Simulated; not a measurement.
The first iterations of a band of C2H8BCl2N (14 atoms, charge 0, multiplicity 1).

Method: RKS revPBE-D4/6-31G*.

```
movable images  : 9
climbing image  : yes
spring          : 5.0 eV/Å²
optimiser       : quadratic models (default)
start path      : through a guess of the saddle point
force threshold : 0.03 eV/Å
iteration limit : 60
end points      : relaxed
```

Image 0:

```xyz
14
Properties=species:S:1:pos:R:3
B 0.084 0.168 0.260
Cl 0.458 -0.776 1.833
C 1.275 0.159 -0.806
H 1.394 -0.860 -1.210
H 1.074 0.824 -1.668
H 2.247 0.445 -0.365
Cl -1.578 -0.314 -0.474
N -0.225 1.705 0.782
H -0.623 2.217 -0.018
C 0.927 2.461 1.364
H 1.345 1.856 2.180
H 1.685 2.594 0.581
H 0.594 3.440 1.740
H -0.984 1.628 1.475
```

Image 10:

```xyz
14
Properties=species:S:1:pos:R:3
B 0.013 0.747 -0.468
Cl -0.335 -0.240 3.094
C 1.369 0.083 -0.914
H 1.295 -1.016 -0.835
H 1.557 0.300 -1.983
H 2.252 0.411 -0.341
Cl -1.523 0.196 -1.230
N -0.133 1.743 0.538
H -1.065 2.148 0.657
C 0.932 2.532 1.173
H 1.886 1.993 1.092
H 1.041 3.518 0.686
H 0.712 2.684 2.243
H -0.328 0.448 1.960
```

| iteration | highest image above the first end (eV) | largest band force component (eV/Å) |
| --- | --- | --- |
| 1 | 4.416 | 6.566 |
| 2 | 2.934 | 4.137 |
| 3 | 1.688 | 2.550 |
| 4 | 1.378 | 1.971 |
| 5 | 1.254 | 1.006 |

Problem. Does the band converge within its limit, and where does its top end?

Solution. It converged. It ended after 16 iterations with the highest image 1.247 eV above the first end. A vibrational analysis at the climbing image gives one clearly imaginary mode, 583i cm⁻¹: a first-order saddle point. The orbitals stay closed-shell, which can raise the energy where a bond breaks towards radicals; this wasn't checked here.

Run time: 2.8 min on 4 threads of Intel(R) Xeon(R) Platinum 8488C (Sapphire Rapids), with other jobs on the host, peak memory 0.2 GiB.
